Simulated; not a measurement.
## Nudged elastic band run: FH₈NSi₂

Input:

```yaml
crystal:
  periodic: [false, false, false]
  atoms:
    - { symbol: Si, position_ang: [0.650123, -0.023839, -0.383925] }
    - { symbol: F, position_ang: [0.641078, -0.902054, 0.956162] }
    - { symbol: H, position_ang: [1.98882, -0.151822, -0.982254] }
    - { symbol: H, position_ang: [0.390515, 1.38012, -0.046164] }
    - { symbol: H, position_ang: [-0.35889, -0.550202, -1.311207] }
    - { symbol: "N", position_ang: [-2.347415, -0.122078, 1.470061] }
    - { symbol: H, position_ang: [-2.943602, -0.78771, 1.022971] }
    - { symbol: Si, position_ang: [-3.050394, 1.22108, 2.301763] }
    - { symbol: H, position_ang: [-3.795799, 0.88215, 3.537111] }
    - { symbol: H, position_ang: [-1.964726, 2.145451, 2.678671] }
    - { symbol: H, position_ang: [-3.999121, 1.888121, 1.388993] }
    - { symbol: H, position_ang: [-1.548789, -0.579118, 1.860117] }
basis:
  gaussian: { orbitals: "6-31G*" }
hamiltonian:
  xc: hf
neb:
  order_check: false
  images: 5
  f_tol: 0.03
  max_iterations: 60
  spring: 0.1
  final_atoms:
    - { symbol: Si, position_ang: [-0.44919966, 0.41746999, -0.31785244] }
    - { symbol: F, position_ang: [-0.39507189, -1.66223196, 2.52008738] }
    - { symbol: H, position_ang: [0.65158895, 1.01144268, 0.45491286] }
    - { symbol: H, position_ang: [-0.83305422, 1.34860439, -1.39956971] }
    - { symbol: H, position_ang: [-0.03660078, -0.85924299, -0.92534879] }
    - { symbol: "N", position_ang: [-1.77358482, 0.09584435, 0.79042334] }
    - { symbol: H, position_ang: [-2.48483233, -0.48932859, 0.38714182] }
    - { symbol: Si, position_ang: [-2.39752692, 1.20101421, 2.00266958] }
    - { symbol: H, position_ang: [-3.15922878, 0.42902721, 2.99761796] }
    - { symbol: H, position_ang: [-1.24531689, 1.86776314, 2.62630928] }
    - { symbol: H, position_ang: [-3.29172632, 2.2241278, 1.42287883] }
    - { symbol: H, position_ang: [-0.92364634, -1.18439123, 1.93302891] }
  initial_path:
    images:
      - { positions_ang: [[0.650123, -0.023839, -0.383925], [0.641078, -0.902054, 0.956162], [1.98882, -0.151822, -0.982254], [0.390515, 1.38012, -0.046164], [-0.35889, -0.550202, -1.311207], [-2.347415, -0.122078, 1.470061], [-2.943602, -0.78771, 1.022971], [-3.050394, 1.22108, 2.301763], [-3.795799, 0.88215, 3.537111], [-1.964726, 2.145451, 2.678671], [-3.999121, 1.888121, 1.388993], [-1.548789, -0.579118, 1.860117]] }
      - { positions_ang: [[0.43819037, -0.0102931, -0.2515716], [0.41967709, -0.61900051, 1.28794841], [1.79258214, -0.09683071, -0.80377843], [0.04489812, 1.33184715, -0.17825064], [-0.46633967, -0.74869472, -1.0503725], [-2.23487296, -0.07350725, 1.19448448], [-2.8721289, -0.70997002, 0.72262801], [-2.87105306, 1.15477187, 2.2276737], [-3.60103776, 0.64647261, 3.37189741], [-1.75275393, 1.96334129, 2.68917872], [-3.79963188, 1.95693859, 1.472898], [-1.43572957, -0.39497621, 1.80956343]] }
      - { positions_ang: [[0.22625774, 0.00325281, -0.11921821], [0.19827618, -0.33594703, 1.61973483], [1.59634429, -0.04183942, -0.62530287], [-0.30071877, 1.28357431, -0.31033728], [-0.57378934, -0.94718743, -0.78953799], [-2.12233092, -0.02493649, 0.91890797], [-2.8006558, -0.63223004, 0.42228503], [-2.69171211, 1.08846373, 2.1535844], [-3.40627652, 0.41079522, 3.20668383], [-1.54078186, 1.78123158, 2.69968644], [-3.60014276, 2.02575618, 1.556803], [-1.32267013, -0.21083442, 1.75900987]] }
      - { positions_ang: [[0.01432511, 0.01679871, 0.01313519], [-0.02312472, -0.05289354, 1.95152124], [1.40010643, 0.01315188, -0.4468273], [-0.64633565, 1.23530146, -0.44242393], [-0.681239, -1.14568015, -0.52870349], [-2.00978888, 0.02363426, 0.64333145], [-2.7291827, -0.55449006, 0.12194204], [-2.51237117, 1.0221556, 2.0794951], [-3.21151528, 0.17511783, 3.04147024], [-1.32880979, 1.59912187, 2.71019415], [-3.40065364, 2.09457378, 1.640708], [-1.2096107, -0.02669263, 1.7084563]] }
      - { positions_ang: [[-0.14018315, 0.15035581, -0.09719402], [-0.14710711, -0.58933968, 2.14104329], [1.15060061, 0.34591548, -0.14624725], [-0.70857517, 1.2730691, -0.76147252], [-0.4663596, -1.0502011, -0.66091859], [-1.93105419, 0.04770429, 0.69236208], [-2.64773258, -0.53276957, 0.21034197], [-2.47408975, 1.08177514, 2.05388659], [-3.19408645, 0.25975429, 3.02685281], [-1.30097883, 1.68866896, 2.68223253], [-3.36434454, 2.13775845, 1.56809828], [-1.11428925, -0.41259216, 1.78331383]] }
      - { positions_ang: [[-0.2946914, 0.2839129, -0.20752323], [-0.2710895, -1.12578582, 2.33056533], [0.90109478, 0.67867908, 0.1543328], [-0.7708147, 1.31083674, -1.08052112], [-0.25148019, -0.95472205, -0.79313369], [-1.85231951, 0.07177432, 0.74139271], [-2.56628245, -0.51104908, 0.29874189], [-2.43580834, 1.14139468, 2.02827808], [-3.17665761, 0.34439075, 3.01223538], [-1.27314786, 1.77821605, 2.65427091], [-3.32803543, 2.18094312, 1.49548855], [-1.0189678, -0.7984917, 1.85817137]] }
      - { positions_ang: [[-0.44919966, 0.41746999, -0.31785244], [-0.39507189, -1.66223196, 2.52008738], [0.65158895, 1.01144268, 0.45491286], [-0.83305422, 1.34860439, -1.39956971], [-0.03660078, -0.85924299, -0.92534879], [-1.77358482, 0.09584435, 0.79042334], [-2.48483233, -0.48932859, 0.38714182], [-2.39752692, 1.20101421, 2.00266958], [-3.15922878, 0.42902721, 2.99761796], [-1.24531689, 1.86776314, 2.62630928], [-3.29172632, 2.2241278, 1.42287883], [-0.92364634, -1.18439123, 1.93302891]] }
```

Launched with:

```bash
$ dft run input.yaml --threads 1 --pin off --max-ram 2048MiB --backend cpu --events-out ev --progress --plain --runs-dir out
```

Output, in part (warnings, iteration lines, the closing report on the highest movable image, with atoms numbered from 0):

```
NEB end point (image 0): max|allowed force component| = 2.680e-2 eV/Å (the criterion of neb.relax_end_points is 1.000e-2)
NEB end point (image 6): max|allowed force component| = 2.500e-2 eV/Å (the criterion of neb.relax_end_points is 1.000e-2)
NEB iter   1: max|band force component| = 6.887e0 eV/Å  barrier→ = 6.0988 eV  barrier← = 5.1415 eV  Δτ_max = 0.2000 Å  (227 SCF iters)
NEB iter   2: max|band force component| = 2.815e0 eV/Å  barrier→ = 3.8619 eV  barrier← = 2.9047 eV  Δτ_max = 0.2000 Å  (147 SCF iters)
NEB iter   3: max|band force component| = 2.682e0 eV/Å  barrier→ = 2.5332 eV  barrier← = 1.5760 eV  Δτ_max = 0.1990 Å  (151 SCF iters)
NEB iter   4: max|band force component| = 2.977e0 eV/Å  barrier→ = 2.3912 eV  barrier← = 1.4340 eV  Δτ_max = 0.1007 Å  (149 SCF iters)
NEB iter   5: max|band force component| = 1.148e0 eV/Å  barrier→ = 2.3578 eV  barrier← = 1.4006 eV  Δτ_max = 0.1996 Å  (149 SCF iters)
NEB iter   6: max|band force component| = 7.615e-1 eV/Å  barrier→ = 2.3013 eV  barrier← = 1.3441 eV  Δτ_max = 0.1980 Å  (148 SCF iters)
NEB iter   7: max|band force component| = 7.272e-1 eV/Å  barrier→ = 2.1639 eV  barrier← = 1.2067 eV  Δτ_max = 0.1997 Å  (150 SCF iters)
NEB iter   8: max|band force component| = 5.943e-1 eV/Å  barrier→ = 1.8229 eV  barrier← = 0.8657 eV  Δτ_max = 0.2000 Å  (147 SCF iters)
NEB iter   9: max|band force component| = 7.637e-1 eV/Å  barrier→ = 1.4874 eV  barrier← = 0.5302 eV  Δτ_max = 0.1004 Å  (147 SCF iters)
NEB iter  10: max|band force component| = 5.677e-1 eV/Å  barrier→ = 1.3456 eV  barrier← = 0.3884 eV  Δτ_max = 0.2000 Å  (146 SCF iters)
NEB iter  11: max|band force component| = 7.556e-1 eV/Å  barrier→ = 1.2877 eV  barrier← = 0.3305 eV  CI = image 3  Δτ_max = 0.2000 Å  (148 SCF iters)
NEB iter  12: max|band force component| = 1.645e0 eV/Å  barrier→ = 1.6143 eV  barrier← = 0.6571 eV  CI = image 3  Δτ_max = 0.1016 Å  (147 SCF iters)
NEB iter  13: max|band force component| = 1.634e0 eV/Å  barrier→ = 1.9131 eV  barrier← = 0.9559 eV  CI = image 3  Δτ_max = 0.1991 Å  (152 SCF iters)
NEB iter  14: max|band force component| = 1.382e0 eV/Å  barrier→ = 2.1161 eV  barrier← = 1.1589 eV  CI = image 3  Δτ_max = 0.2000 Å  (151 SCF iters)
NEB iter  15: max|band force component| = 1.074e0 eV/Å  barrier→ = 2.1775 eV  barrier← = 1.2203 eV  CI = image 3  Δτ_max = 0.2000 Å  (150 SCF iters)
NEB iter  16: max|band force component| = 1.039e0 eV/Å  barrier→ = 2.1834 eV  barrier← = 1.2262 eV  CI = image 3  Δτ_max = 0.2000 Å  (150 SCF iters)
NEB iter  17: max|band force component| = 9.903e-1 eV/Å  barrier→ = 2.1988 eV  barrier← = 1.2416 eV  CI = image 3  Δτ_max = 0.1590 Å  (150 SCF iters)
NEB iter  18: max|band force component| = 7.784e-1 eV/Å  barrier→ = 2.1718 eV  barrier← = 1.2146 eV  CI = image 3  Δτ_max = 0.1193 Å  (149 SCF iters)
NEB iter  19: max|band force component| = 6.073e-1 eV/Å  barrier→ = 2.1649 eV  barrier← = 1.2077 eV  CI = image 3  Δτ_max = 0.1193 Å  (143 SCF iters)
NEB iter  20: max|band force component| = 3.247e-1 eV/Å  barrier→ = 2.1573 eV  barrier← = 1.2001 eV  CI = image 3  Δτ_max = 0.0547 Å  (145 SCF iters)
NEB iter  21: max|band force component| = 1.368e-1 eV/Å  barrier→ = 2.1515 eV  barrier← = 1.1943 eV  CI = image 3  Δτ_max = 0.0425 Å  (143 SCF iters)
NEB iter  22: max|band force component| = 9.913e-2 eV/Å  barrier→ = 2.1504 eV  barrier← = 1.1932 eV  CI = image 3  Δτ_max = 0.0345 Å  (140 SCF iters)
NEB iter  23: max|band force component| = 8.374e-2 eV/Å  barrier→ = 2.1496 eV  barrier← = 1.1924 eV  CI = image 3  Δτ_max = 0.0507 Å  (122 SCF iters)
NEB iter  24: max|band force component| = 7.560e-2 eV/Å  barrier→ = 2.1480 eV  barrier← = 1.1908 eV  CI = image 3  Δτ_max = 0.0517 Å  (136 SCF iters)
NEB iter  25: max|band force component| = 7.202e-2 eV/Å  barrier→ = 2.1465 eV  barrier← = 1.1893 eV  CI = image 3  Δτ_max = 0.0894 Å  (136 SCF iters)
NEB iter  26: max|band force component| = 8.721e-2 eV/Å  barrier→ = 2.1449 eV  barrier← = 1.1877 eV  CI = image 3  Δτ_max = 0.0444 Å  (144 SCF iters)
NEB iter  27: max|band force component| = 1.080e-1 eV/Å  barrier→ = 2.1438 eV  barrier← = 1.1865 eV  CI = image 3  Δτ_max = 0.0222 Å  (144 SCF iters)
NEB iter  28: max|band force component| = 4.129e-2 eV/Å  barrier→ = 2.1431 eV  barrier← = 1.1859 eV  CI = image 3  Δτ_max = 0.0444 Å  (139 SCF iters)
NEB iter  29: max|band force component| = 4.662e-2 eV/Å  barrier→ = 2.1421 eV  barrier← = 1.1849 eV  CI = image 3  Δτ_max = 0.0222 Å  (137 SCF iters)
NEB iter  30: max|band force component| = 4.713e-2 eV/Å  barrier→ = 2.1415 eV  barrier← = 1.1843 eV  CI = image 3  Δτ_max = 0.0111 Å  (130 SCF iters)
NEB iter  31: max|band force component| = 4.487e-2 eV/Å  barrier→ = 2.1412 eV  barrier← = 1.1840 eV  CI = image 3  Δτ_max = 0.0111 Å  (115 SCF iters)
NEB iter  32: max|band force component| = 3.167e-2 eV/Å  barrier→ = 2.1409 eV  barrier← = 1.1836 eV  CI = image 3  Δτ_max = 0.0111 Å  (112 SCF iters)
NEB iter  33: max|band force component| = 3.094e-2 eV/Å  barrier→ = 2.1406 eV  barrier← = 1.1833 eV  CI = image 3  Δτ_max = 0.0111 Å  (111 SCF iters)
NEB iter  34: max|band force component| = 2.984e-2 eV/Å  barrier→ = 2.1402 eV  barrier← = 1.1830 eV  CI = image 3  Δτ_max = 0.0000 Å  (274 SCF iters)
Total energy: -20037.32047477 eV, -736.3579456640 hartree
Atom 0 at    -0.360962     0.210979    -0.080828 Å, force     0.015025     0.005620     0.006648 eV/Å
Atom 1 at     0.621790    -0.170332     1.770649 Å, force     0.010731     0.002857    -0.006132 eV/Å
Atom 2 at     0.445926    -0.921653    -0.535105 Å, force    -0.000470    -0.000429     0.000195 eV/Å
Atom 3 at     0.206833     1.551341     0.068099 Å, force    -0.000098    -0.001042    -0.001071 eV/Å
Atom 4 at    -1.336630     0.384908    -1.202316 Å, force    -0.000931     0.000346     0.000014 eV/Å
Atom 5 at    -1.577858    -0.209609     1.275991 Å, force     0.008149    -0.002682     0.008596 eV/Å
Atom 6 at    -2.038408    -1.083804     1.082667 Å, force    -0.002570     0.002095    -0.006270 eV/Å
Atom 7 at    -2.706910     1.014468     1.925502 Å, force     0.005347    -0.003820     0.000860 eV/Å
Atom 8 at    -3.662745     0.313712     2.795847 Å, force     0.003652     0.001819     0.005749 eV/Å
Atom 9 at    -1.912173     1.987661     2.680159 Å, force     0.001542     0.002540    -0.005654 eV/Å
Atom 10 at    -3.421304     1.670836     0.821756 Å, force    -0.005985    -0.004226     0.000188 eV/Å
Atom 11 at    -0.595758    -0.348408     1.889880 Å, force    -0.034391    -0.003077    -0.003124 eV/Å
Dipole moment:    -0.850348    -0.069413     0.022990 e Å
```

It converged. The profile has 2 maxima (images 3, 5) with wells between them (image 4): this band takes more than one step, which may be the mechanism or a detour left from its start path. Neighbouring images differ by up to 1.4 eV, so the band resolves the path poorly. The order of the stationary point at the top wasn't checked. The orbitals stay closed-shell, which can raise the energy where a bond breaks towards radicals; this wasn't checked here.

Final band (atoms are numbered from 1 in the order of the input):

```tsv
image	path coordinate (Å)	energy (eV)	Si1–F2 (Å)	N6–H12 (Å)	Si1–N6 (Å)
0	0.00	0.00	1.60	1.00	3.53
1	1.44	0.03	1.60	1.00	3.22
2	2.89	0.69	1.62	1.00	2.70
3	4.39	2.14	2.13	1.17	1.87
4	6.52	0.96	3.62	1.93	1.75
5	8.73	0.99	3.75	1.92	1.76
6	10.93	0.96	3.52	1.91	1.76
```

Time of the run: 5 min on 1 thread of Arm Neoverse V2, on a shared host, peak memory 0.16 GiB.
